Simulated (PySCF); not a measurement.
# Finite-field polarisability of Al⁻ (aluminium, charge -1)

[Ne] 3s2 3p2, high-spin 3P determinant. Calculation: PySCF 2.14, in def2-QZVPPD; no relativity, point nucleus. Frozen: [Ne]. Energy changes in a uniform field (μhartree):

| axis | F (au) | HF | MP2 | CCSD | CCSD(T) |
| --- | --- | --- | --- | --- | --- |
| x | 0.0012 | -101.799 | -86.752 | -95.367 | -95.331 |
| x | 0.0024 | -407.029 | -347.403 | -381.375 | -381.219 |
| y | 0.00082 | -100.576 | -88.492 | -91.578 | -91.019 |
| y | 0.00164 | -402.501 | -353.733 | -366.211 | -363.919 |

By symmetry the remaining axis equals y.

(1) Derive α along x at CCSD(T) from the two fields.

(2) And the mean polarisability at each level?

The polarisability of an anion needs two sets of diffuse s and p functions; this basis lacks them, so these values show the method and not the converged property.

Answers

(1) With ΔE = −αF²/2 − γF⁴/24, α = −(16 ΔE(F) − ΔE(2F))/(6F²) = 132.4 bohr³.

(2) The components xx, yy, zz at CCSD(T) are 132.4, 270.8, 270.8, the third axis being equal by symmetry to one of the two computed. Means: HF 246.5, MP2 215.7, CCSD 225.8, CCSD(T) 224.6 bohr³.
